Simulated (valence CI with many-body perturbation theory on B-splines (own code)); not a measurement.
Results of a calculation; reference values are marked as such.
Energy levels of Bh100+

Method: valence CI with perturbative core correlation (CI+MBPT): five valence electrons over a frozen Dirac-Fock core [He], radial functions for each j: 9 s, 9 p, 8 d, 6 f, 3 g, 1 h, with the one-electron correlation potential Σ1 (screened to all orders), the two-electron term Σ2, the three-electron term Σ3, Breit, model QED; selected single and double excitations, second order for the rest (own B-spline code, finite nucleus).

No measured spectrum was set against this ion. As an estimate, large intervals hold to a few tenths of a per cent, small ones and those within an open d or f shell to about a per cent. Among the levels kept, up to 1500 cm⁻¹ of a level comes from second order outside the variational space, and about a tenth of that is noise between levels of different J, which matters for small intervals.

Levels 46 to 79 of 79, with energies above the lowest level, (2s^2 2p1/2^2 2p3/2) J=3/2. "Leading %" is the weight of the configuration and term that name the level; weights of strongly mixed levels are sums over their largest components and can fall short. In the jj column 3d3/2^4 stands for four electrons in 3d with j = 3/2.

```
No.  Configuration  Term    J  E (eV)  Leading %     Second component      g                      Leading jj
 46     2s2.2p2.3p   2D°  3/2   29077         52  21 % 2s2.2p2.3p 2P°  1.043  2s^2 2p1/2 2p3/2 3p3/2 (100 %)
 47     2s2.2p2.3p   2F°  7/2   29078         66  34 % 2s2.2p2.3p 4D°  1.173  2s^2 2p1/2 2p3/2 3p3/2 (100 %)
 48     2s2.2p2.3p   4S°  3/2   29124         36  29 % 2s2.2p2.3p 2D°  1.415  2s^2 2p1/2 2p3/2 3p3/2 (100 %)
 49     2s2.2p2.3p   2D°  5/2   29129         68  14 % 2s2.2p2.3p 2F°  1.131  2s^2 2p1/2 2p3/2 3p3/2 (100 %)
 50     2s2.2p2.3p   2P°  1/2   29175         88   8 % 2s2.2p2.3p 4D°  0.538  2s^2 2p1/2 2p3/2 3p3/2 (100 %)
 51     2s2.2p2.3d    4F  5/2   29232         48   42 % 2s2.2p2.3d 2F  0.912  2s^2 2p1/2 2p3/2 3d3/2 (100 %)
 52     2s2.2p2.3d    4F  3/2   29236         43   26 % 2s2.2p2.3d 2P  0.911  2s^2 2p1/2 2p3/2 3d3/2 (100 %)
 53     2s2.2p2.3d    2G  7/2   29245         58   25 % 2s2.2p2.3d 2F  0.948  2s^2 2p1/2 2p3/2 3d3/2 (100 %)
 54     2s2.2p2.3d    4D  1/2   29251         74   16 % 2s2.2p2.3d 2P  0.338  2s^2 2p1/2 2p3/2 3d3/2 (100 %)
 55     2s2.2p2.3d    2D  5/2   29265         39   27 % 2s2.2p2.3d 2F  1.083  2s^2 2p1/2 2p3/2 3d3/2 (100 %)
 56     2s2.2p2.3d    2D  3/2   29271         48   19 % 2s2.2p2.3d 2P  1.045  2s^2 2p1/2 2p3/2 3d3/2 (100 %)
 57     2s2.2p2.3d    2P  1/2   29290         40   27 % 2s2.2p2.3d 4P  1.381  2s^2 2p1/2 2p3/2 3d3/2 (100 %)
 58      2s.2p3.3p    4D  7/2   29626         51    23 % 2s.2p3.3p 6P  1.367   2s 2p1/2^2 2p3/2 3p3/2 (98 %)
 59      2s.2p3.3p    2P  3/2   29648         33    27 % 2s.2p3.3p 4P  1.439   2s 2p1/2^2 2p3/2 3p3/2 (99 %)
 60      2s.2p3.3p    4P  5/2   29677         39    20 % 2s.2p3.3p 2D  1.361   2s 2p1/2^2 2p3/2 3p3/2 (99 %)
 61      2s.2p3.3p    2P  1/2   29690         42    21 % 2s.2p3.3p 4P  1.286  2s 2p1/2^2 2p3/2 3p3/2 (100 %)
 62     2s2.2p2.3d    4D  7/2   29757         47   37 % 2s2.2p2.3d 4F  1.274   2s^2 2p1/2 2p3/2 3d5/2 (99 %)
 63     2s2.2p2.3d    2G  9/2   29766         66   34 % 2s2.2p2.3d 4F  1.129  2s^2 2p1/2 2p3/2 3d5/2 (100 %)
 64     2s2.2p2.3d    2P  3/2   29777         46   21 % 2s2.2p2.3d 4P  1.295   2s^2 2p1/2 2p3/2 3d5/2 (95 %)
 65     2s2.2p2.3d    2F  5/2   29780         41   24 % 2s2.2p2.3d 2D  1.062   2s^2 2p1/2 2p3/2 3d5/2 (99 %)
 66      2s.2p3.3p    2D  5/2   29787         19   19 % 2s2.2p2.3d 4P  1.241   2s 2p1/2^2 2p3/2 3p3/2 (58 %)
 67      2s.2p3.3d   4D°  5/2   29790         29   15 % 2s.2p3.3d 6D°  1.179  2s 2p1/2^2 2p3/2 3d3/2 (100 %)
 68      2s.2p3.3d   2F°  7/2   29799         29   21 % 2s.2p3.3d 4F°  1.146  2s 2p1/2^2 2p3/2 3d3/2 (100 %)
 69      2s.2p3.3d   4D°  3/2   29802         30   20 % 2s.2p3.3d 6D°  1.272  2s 2p1/2^2 2p3/2 3d3/2 (100 %)
 70     2s2.2p2.3d    2F  7/2   29805         72   15 % 2s2.2p2.3d 4F  1.099  2s^2 2p1/2 2p3/2 3d5/2 (100 %)
 71     2s2.2p2.3d    4P  5/2   29810         24   20 % 2s2.2p2.3d 2D  1.262   2s^2 2p1/2 2p3/2 3d5/2 (59 %)
 72      2s.2p3.3d   4P°  1/2   29816         46   22 % 2s.2p3.3d 6D°  2.044  2s 2p1/2^2 2p3/2 3d3/2 (100 %)
 73     2s2.2p2.3d    2P  1/2   29817         31   22 % 2s2.2p2.3d 2S  1.464   2s^2 2p1/2 2p3/2 3d5/2 (57 %)
 74     2s2.2p2.3d    2D  3/2   29823         36   12 % 2s2.2p2.3d 2P  0.999   2s^2 2p1/2 2p3/2 3d5/2 (68 %)
 75      2s.2p3.3p    2P  3/2   29834         17   14 % 2s2.2p2.3d 2P  1.132   2s 2p1/2^2 2p3/2 3p3/2 (64 %)
 76     2s2.2p2.3d    2P  1/2   29849         24   17 % 2s2.2p2.3d 2S  1.513   2s 2p1/2^2 2p3/2 3p3/2 (57 %)
 77      2s.2p3.3d   2D°  3/2   29947         41   17 % 2s.2p3.3d 4D°  0.870  2s 2p1/2^2 2p3/2 3d3/2 (100 %)
 78      2s.2p3.3d   2F°  5/2   29951         38   20 % 2s.2p3.3d 4G°  0.896  2s 2p1/2^2 2p3/2 3d3/2 (100 %)
 79      2s.2p3.3d   4D°  1/2   29968         43   32 % 2s.2p3.3d 2P°  0.592  2s 2p1/2^2 2p3/2 3d3/2 (100 %)
```

The run behind this took 4.7 min on one thread of Intel Xeon Platinum 8259CL (Skylake/Cascade Lake). The host was shared with other jobs, which can slow a run.
